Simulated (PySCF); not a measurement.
## Spinor energies of Bh¹⁰¹⁺ (bohrium, charge +101)

Start: [He] 2s2 2p2; 2p1/2 filled at m_j = -1/2, +1/2. Calculated with PySCF 2.14 in an uncontracted even-tempered set (15 s from 120 bohr⁻², ratio 2.4; 14 p from 150 bohr⁻², ratio 2.4; 5 d from 490 bohr⁻², ratio 2.6; 4 f from 730 bohr⁻², ratio 2.6): generalised Hartree-Fock with the X2C-1e Hamiltonian and a Gaussian nucleus; one run each with spin-orbit coupling (SO) switched off, then screened by Boettger's factors.

| spinor shell | electrons | ε, spin-free (eV) | ε, screened SO (eV) | weight of nominal j (screened SO) | rms radius, screened SO (bohr) |
| --- | --- | --- | --- | --- | --- |
| 1s1/2 | 2 | -184670.7 | -184288.3 | 1.000 | 0.0118 |
| 2s1/2 | 2 | -46853.4 | -46733.2 | 1.000 | 0.0471 |
| 2p1/2 | 2 | -39540.5 | -46208.8 | 1.000 | 0.0385 |

```tsv
quantity	spin-free	screened SO
E (hartree)	-20387.58555	-20884.78080
M_J	0	0
⟨J²⟩	2.000	0.000
⟨L²⟩	2.000	1.333
⟨S²⟩	2.000	1.333
```

Breit and QED terms are absent; they matter most for the inner s and p1/2 levels.

Densities and radii are taken from the X2C orbitals without a picture-change correction, which distorts them close to the nucleus.

Without spin-orbit coupling the j labels of p, d and f shells carry no meaning; the spin-free column gives the mean over the occupied spinors of each nl shell.

Timing: of two timed runs behind this, the shorter needed 4.8 s of wall time and the longer 8.7 s, on one thread of Arm Neoverse V1. The hosts were shared, so the times are rough. Work shared with other runs, such as the integrals, isn't counted.
